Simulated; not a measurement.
Someone meant to run BLYP/def2-SVP on O₄Os, charge +1, doublet, at a GFN2-xTB geometry (such geometries of metal compounds can be far from the true shape) (the multiplicity is a formal guess) (core potentials on Os).

The input:
Input:
```yaml
crystal:
  periodic: [false, false, false]
  atoms:
    - {symbol: Os, position_ang: [-0.00000000, 0.00000000, 0.00000000]}
    - {symbol: O, position_ang: [1.11321577, 0.65860650, -0.97578716]}
    - {symbol: O, position_ang: [0.73878417, -0.82068684, 1.18568272]}
    - {symbol: O, position_ang: [-0.93664588, -1.00978647, -0.85334532]}
    - {symbol: O, position_ang: [-0.91535405, 1.17186681, 0.64344976]}
basis:
  gaussian:
    orbitals: def2-SVP
hamiltonian:
  xc: blp
total_charge: 1
magnetization: {spin_polarized: true, initial_magnetization: 1}
```

It wrote (shortened):

```
Error: YAML parse error: error: line 13 column 7: hamiltonian.xc: unknown variant `blp`, expected one of `lda`, `lda-pw`, `pw92`, `pbe`, `pbesol`, `rpbe`, `revpbe`, `blyp`, `pbe0`, `revpbe0`, `b3lyp`, `b3lyp5`, `hse06`, `wpbeh`, `hiss`, `lc_wpbe`, `cam_b3lyp`, `hf`, `r2scan`, `r2scanh`, `r2scan0`, `r2scan50`
  --> <input>:13:7
   |
11 |     orbitals: def2-SVP
12 | hamiltonian:
13 |   xc: blp
   |       ^ hamiltonian.xc: unknown variant `blp`, expected one of `lda`, `lda-pw`, `pw92`, `pbe`, `pbesol`, `rpbe`, `revpbe`, `blyp`, `pbe0`, `revpbe0`, `b3lyp`, `b3lyp5`, `hse06`, `wpbeh`, `hiss`, `lc_wpbe`, `cam_b3lyp`, `hf`, `r2scan`, `r2scanh`, `r2scan0`, `r2scan50`
14 | total_charge: 1
15 | magnetization: {spin_polarized: true, initial_magnetization: 1}
   |
```

Q: Diagnose this run.

A: The functional is misspelt as blp. The program stops before any SCF cycle: `Error: YAML parse error: error: line 13 column 7: hamiltonian.xc: unknown variant 'blp', expected one of 'lda', 'lda-pw', 'pw92', 'pbe', 'pbesol', 'rpbe', 'revpbe', 'blyp', 'pbe0', 'revpbe0', 'b3lyp', 'b3lyp5', 'hse06', 'wpbeh', 'hiss', 'lc_wpbe', 'cam_b3lyp',`. Mend: type blyp.
Input:
```diff
 hamiltonian:
-  xc: blp
+  xc: blyp
 total_charge: 1
```
The mended run converges to -390.86543 Eh.
